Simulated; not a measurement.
Species: the bohrium ion Bh+. Configuration: [Rn] 5f14 6d4 7s2. Calculated with a radial shooting solver on a logarithmic mesh with Libxc functionals: non-relativistic Kohn-Sham, TPSS, spin-unpolarised, spherical densities, point nucleus; meta-GGA in the generalised Kohn-Sham scheme; relativity is left out, which matters for an element this heavy. Some entries of the table are withheld. Estimate them.

orbital,occ.,eigenvalue (hartree),<1/r> (bohr^-1),r(max) (bohr)
1s,2,-5054.561,106.5,0.009378
2s,2,-904.1664,25.41,0.05052
2p,6,-879.0247,25.46,0.03904
3s,2,-239.8517,10.14,0.1353
3p,6,-227.1666,(1),0.1263
3d,10,-203.5400,10.08,0.09789
4s,2,-65.93808,4.737,0.2892
4p,6,-59.76389,4.668,0.2848
4d,10,-48.20005,4.538,0.2708
4f,14,-31.96276,4.350,0.2235
5s,2,-15.54115,2.298,0.5724
5p,6,-12.91363,2.213,0.5829
5d,10,-8.18366,2.030,0.6062
6s,2,-2.58919,0.9968,1.191
5f,14,-2.29961,(2),0.6629
6p,6,-1.79030,(3),1.279
6d,4,-0.60096,0.6609,1.580
7s,2,-0.41048,0.3741,2.940

Answer. 
(1) 3p <1/r> (bohr^-1): 10.11
(2) 5f <1/r> (bohr^-1): 1.648
(3) 6p <1/r> (bohr^-1): 0.9008

Time and hardware: the calculation behind this needed 0.21 s of wall time on one thread (processor not recorded).
